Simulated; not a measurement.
`[BH2][AlH][O][SiH3]` + CH₃OH → `[BH2][AlH][O]C` + silanol at 500 K and 1 bar (ligand exchange at the Al–O bond).

Computed with an electronic-structure code on PBE0-D4/def2-TZVP structures; ΔE is electronic, products minus reactants. CCSD(T)/CBS adds triple-zeta CCSD(T) − MP2 to the extrapolated MP2 energy (def2 sets, frozen cores). This one scheme is used for every species. Each species was taken in one conformer, which may not be the lowest.

| species | CCSD(T)/CBS energy (Eh) | H − E (kJ/mol) | S (J/(mol·K)) |
| --- | --- | --- | --- |
| `[BH2][AlH][O][SiH3]` | -634.71196 | 196.7 | 454.2 |
| CH₃OH | -115.61712 | 157.0 | 265.4 |
| `[BH2][AlH][O]C` | -383.62766 | 224.2 | 406.0 |
| `O[SiH3]` | -366.69042 | 127.4 | 292.9 |

H − E and S are ideal-gas, rigid-rotor, harmonic terms from PBE0-D4/def2-TZVP, for one conformer and one mirror image of each species. 1 Eh = 2625.50 kJ/mol, R = 8.31446 J/(mol·K).

By hand: ΔE, ΔH, ΔS and ΔG.

ΔE = (-383.62766) + (-366.69042) − (-634.71196) − (-115.61712) = 0.01100 Eh = 28.9 kJ/mol. Δ(H − E) = 224.2 + 127.4 − 196.7 − 157.0 = -2.1, so ΔH = 26.8 kJ/mol. ΔS = 406.0 + 292.9 − 454.2 − 265.4 = -20.7 J/(mol·K). ΔG = 26.8 − 500 × (-20.7)/1000 = 37.1 kJ/mol.

By hand: the equilibrium constant, and the temperature at which ΔG would vanish if ΔH and ΔS stayed fixed.

log₁₀ K = −ΔG/(RT ln 10) = -3.9. ΔH and −TΔS have one sign here, so there is no such temperature.

TΔS isn't small against ΔH here. A doubt of 5 kJ/mol in ΔE shifts log₁₀ K by 0.5 here. Other conformers and mirror images would add mixing entropy, several J/(mol·K) or more a flexible species. Modes under 60 cm⁻¹, often nearly free rotors, make the harmonic entropy too high. These are equilibria of isolated gas molecules and say nothing of rates. Largest T1 diagnostic: 0.012 (customary marks: 0.02 for closed shells, 0.045 for open ones).

Wall-clock times of runs on species here (6 to 10 atoms): PBE0-D4/def2-TZVP relaxation (4 runs), 6 to 34 s each; PBE0-D4/def2-TZVP vibrational analysis (4 runs), 22 s to 2.2 min each. They ran on 2 threads of Arm Neoverse V1 or Arm Neoverse V2 (where recorded). Some hosts were shared, so the times are rough. The program was a development build.
